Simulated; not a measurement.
Match the barriers

Saddle point of CH8Cl2OSi2, closed shell (CH₆Cl₂Si₂ ([CH3][Si]([SiH3])([Cl])[Cl]) + H₂O → CH₄Cl₂OSi ([CH3][Si]([OH])([Cl])[Cl]) + SiH₄; bonds formed: Si1–O7, Si2–H6; bonds broken: Si1–Si2, H6–O7), PBE0-D4/def2-TZVP structure:

```tsv
atom	x (Å)	y (Å)	z (Å)
Si1	-0.8098	0.2842	-0.4477
Si2	1.1239	-1.4140	0.6500
Cl3	-1.2346	-1.2989	-1.6882
Cl4	-2.5110	1.4816	-0.8744
C5	0.5438	1.4762	-0.8691
H6	-0.6298	-0.6371	1.3784
O7	-1.3748	0.1324	1.2574
H8	1.8261	-1.4618	-0.6670
H9	2.1409	-0.9214	1.6343
H10	0.8384	-2.8399	1.0083
H11	1.4910	0.9719	-1.0537
H12	0.2513	2.0634	-1.7423
H13	0.6663	2.1578	-0.0223
H14	-2.3217	0.0056	1.4363
```

Basis: def2-TZVPP, with def2-QZVPP for the basis limit; cores frozen in the correlated methods. B3LYP uses VWN-RPA correlation. Extrapolation: Hartree–Fock as exp(−7.88 √X), correlation as X^−2.97. Four methods, as single points on the PBE0-D4 structures, gave these electronic barriers from the start structure: 120.5, 184.6, 204.1, 252.6 kJ/mol.

(1) The methods were, in alphabetical order, B3LYP-D4, BHLYP-D4, HF, SPW92. Which gave which? (Judge from chemistry; the calculation decides.)

T1 diagnostic: at most 0.012.

Answers

(1) The calculation gives: SPW92 120.5; B3LYP-D4 184.6; BHLYP-D4 204.1; HF 252.6 kJ/mol. For comparison, CCSD(T) at an estimated basis limit (MP2 extrapolated from triple and quadruple zeta, plus CCSD(T) − MP2 in triple zeta) gives 188.3 kJ/mol.

Labels in which every atom is bracketed show which atoms are joined, not bond orders.

For scale, one of the runs: CCSD(T)/def2-TZVPP, 342 basis functions, launched by `dft run in.yaml --threads 4 --pin off --events-out ev --progress --plain --max-ram 66560MiB --backend cuda --devices 0, --max-vram 37GiB`. Hardware: 4 CPU threads of an AMD EPYC 7R13 and a share of one NVIDIA H100, shared host. Wall time 15 s; peak host memory 0.86 GiB.
